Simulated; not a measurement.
Two structures of CH4F2OSi, singlet, reached by relaxing down either side of one saddle point (PBE0-D4/def2-TZVP). Energies are electronic, without zero-point energy. Computed with an electronic-structure code (basis: def2-TZVPP and def2-QZVPP); correlated methods freeze the cores. Extrapolation: Hartree–Fock as exp(−7.88 √X), correlation as X^−2.97. First:

| atom | x (Å) | y (Å) | z (Å) |
| --- | --- | --- | --- |
| Si1 | -1.2037 | 0.4857 | 0.2746 |
| O2 | 0.3415 | 0.6509 | -0.1335 |
| C3 | 1.3049 | -0.3714 | -0.3087 |
| H4 | 1.4489 | -0.9359 | 0.6164 |
| F5 | -1.9733 | -0.4284 | -0.7675 |
| F6 | -1.3482 | -0.2534 | 1.6699 |
| H7 | -1.8239 | 1.8093 | 0.3388 |
| H8 | 2.2475 | 0.1012 | -0.5848 |
| H9 | 1.0061 | -1.0580 | -1.1053 |

Second:

```
9
angstrom
Si -1.1681 0.0444 0.9573
O 1.2064 0.6294 -0.2415
C 1.5533 0.0028 -1.2045
H -0.1041 -0.2439 1.9312
F -1.1155 -1.0014 -0.2474
F -2.5487 -0.2569 1.6981
H -1.2673 1.4172 0.4387
H 2.5119 0.2177 -1.7112
H 0.9322 -0.8093 -1.6207
```

Problem. Which bonds change from the first to the second?

Solution. CH₄F₂OSi ([CH3][O][SiH]([F])[F]) → SiH₂F₂ ([F][SiH2][F]) + CH₂O ([CH2][O]); bonds formed: Si1–H4; bonds broken: Si1–O2, C3–H4.

Problem. Give the saddle point's structure and its height above each. (Judge from chemistry; the value comes from the calculation.)

Solution. By the calculation: 340.7 kJ/mol above the first and 130.6 kJ/mol above the second (CCSD(T) at an estimated basis limit (MP2 extrapolated from triple and quadruple zeta, plus CCSD(T) − MP2 in triple zeta)).
Si1  (-0.868, 0.165, 0.433)
O2  (0.310, 0.792, -1.106)
C3  (1.104, -0.084, -0.654)
H4  (0.532, -0.485, 0.755)
F5  (-1.705, -0.676, -0.619)
F6  (-1.513, -0.399, 1.794)
H7  (-0.991, 1.608, 0.622)
H8  (2.072, 0.204, -0.214)
H9  (1.058, -1.125, -1.012)
(Å)

The T1 diagnostic stays at or below 0.017.

Labels in which every atom is bracketed show which atoms are joined, not bond orders.

For scale, one of the runs: CCSD(T)/def2-TZVPP, 222 basis functions, launched by `dft run in.yaml --threads 4 --pin off --events-out ev --progress --plain --max-ram 9574MiB`. Hardware: 4 CPU threads of an Arm Neoverse V1, shared host. Wall time 2.1 min; peak host memory 3.7 GiB.
